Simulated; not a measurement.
A set of 12 reactions (group exchange), with CCSD(T)/CBS values in kJ/mol:

```json
{"reaction": "`NBO` + GeH₄ → `N[BH][GeH3]` + H₂O", "ΔE": "114.6"}
{"reaction": "`[CH3][GeH3]` + `C=[CH][GeH2][CH2]F` → `F[CH2][GeH2][GeH3]` + `C=CC`", "ΔE": "-23.1"}
{"reaction": "`C[NH][GeH2][Cl]` + `C=O` → `O=[CH][GeH2][Cl]` + CH₃NH₂", "ΔE": "43.7"}
{"reaction": "`CO[SiH2][SnH3]` + `[SiH3][AlH][Cl]` → `[SiH3][Al]([Cl])[SnH3]` + `CO[SiH3]`", "ΔE": "-29.3"}
{"reaction": "`C[O][AlH][SiH2]S` + `COCCO` → `C[O][AlH][O]C` + `OCC[SiH2]S`", "ΔE": "-192.6"}
{"reaction": "`NC([SiH3])[SeH]` + `[BH2][AlH][OH]` → `[OH][AlH][BH][SeH]` + `NC[SiH3]`", "ΔE": "-157.1"}
{"reaction": "`CBC[SiH2]C` + `FCBr` → `C[SiH2]C(F)Br` + `CBC`", "ΔE": "24.7"}
{"reaction": "`[OH][Al]([Cl])[Br]` + `FC(Cl)(Br)Br` → `[Cl][Al]([Br])[Br]` + `OC(F)(Cl)Br`", "ΔE": "-54.5"}
{"reaction": "`[NH2][GaH][Br]` + `BrC(Br)I` → `[NH2][Ga]([Br])[Br]` + `BrCI`", "ΔE": "-200.0"}
{"reaction": "`[GaH2][Br]` + `B1CO1` → `[GaH2][CH]1BO1` + HBr", "ΔE": "143.0"}
{"reaction": "`[OH][Al]([Cl])[Br]` + `C=C(N)S` → `[SH][Al]([Cl])[Br]` + `C=C(N)O`", "ΔE": "26.3"}
{"reaction": "`NB(O)O` + `C=O` → `NB(O)C=O` + H₂O", "ΔE": "104.1"}
```

Calculated with an electronic-structure code (gas phase, PBE0-D4/def2-TZVP geometries, no zero-point term in ΔE). CBS: MP2 limit from def2 TZ/QZ plus the TZ coupled-cluster correction, frozen cores. This one scheme is used for every species. Functionals use def2-TZVPP. B3LYP here is the variant with VWN-RPA as its local correlation; programs differ in this. def2 core potentials past Kr. For Br, Ga, Ge, I, Se, Sn outer-core shells are correlated without core-valence functions, which leaves a few kJ/mol of doubt a bond. Scalar relativity is left out up to krypton. One conformer a species, not always the lowest.

Question: Give the mean, mean absolute and largest difference (level minus CCSD(T)/CBS, kJ/mol) for: r2SCAN-D4, PBE0-D4, B3LYP-D4, ωB97X-V, B2PLYP, PBE, r2SCAN, PBE0, HF/def2-TZVPP, CCSD/def2-TZVPP, CCSD(T)/def2-TZVPP, HF/def2-QZVPP, MP2/CBS(def2), CCSD/CBS(def2). (Best estimate.)

Answer: The calculation gave: 
| level | mean | mean absolute | largest |
| --- | --- | --- | --- |
| r2SCAN-D4 | -1.4 | 5.7 | 10.6 |
| PBE0-D4 | -2.1 | 7.0 | 17.0 |
| B3LYP-D4 | 0.5 | 3.8 | 10.7 |
| ωB97X-V | 0.5 | 5.2 | 10.0 |
| B2PLYP | 1.0 | 3.5 | 13.2 |
| PBE | -1.7 | 8.1 | 26.7 |
| r2SCAN | -1.4 | 6.1 | 11.3 |
| PBE0 | -2.2 | 8.3 | 19.5 |
| HF/def2-TZVPP | 1.4 | 16.1 | -38.1 |
| CCSD/def2-TZVPP | 0.7 | 3.6 | -9.6 |
| CCSD(T)/def2-TZVPP | 0.7 | 2.0 | 4.9 |
| HF/def2-QZVPP | 1.9 | 16.1 | -36.5 |
| MP2/CBS(def2) | 1.1 | 3.9 | -15.9 |
| CCSD/CBS(def2) | 0.0 | 2.1 | -5.4 |

The largest T1 diagnostic in the set is 0.016, for `B1CO1` (customary mark 0.02).

CCSD(T)/CBS is a level of theory with its own doubt, and the functionals carry their triple-zeta basis error, so these figures describe this set and don't rank the functionals.

Wall-clock times of runs on species here (2 to 16 atoms): PBE0-D4/def2-TZVPP single point (45 runs), 0.2 to 8.6 s each on 2 to 4 threads; r2SCAN-D4/def2-TZVPP single point (45 runs), 0.45 to 10 s each on 2 to 4 threads; CCSD(T)/def2-QZVPP single point (7 runs), 1.4 to 33 s each on 2 threads, plus one NVIDIA H100 GPU for 3 of the runs; MP2/def2-QZVPP single point (38 runs), 4.1 to 32 s each on 2 to 4 threads, plus one NVIDIA H100 GPU for 3 of the runs; PBE0-D4/def2-TZVP relaxation (45 runs), 0.8 s to 2.6 min each on 2 to 4 threads, plus one NVIDIA H100 GPU for 3 of the runs; PBE0-D4/def2-TZVP vibrational analysis (37 runs), 0.8 s to 5 min each on 2 to 4 threads. They ran on various AMD EPYC, Arm Neoverse and Intel Xeon processors (where recorded). Some hosts and some GPUs were shared, and the program was a development build.
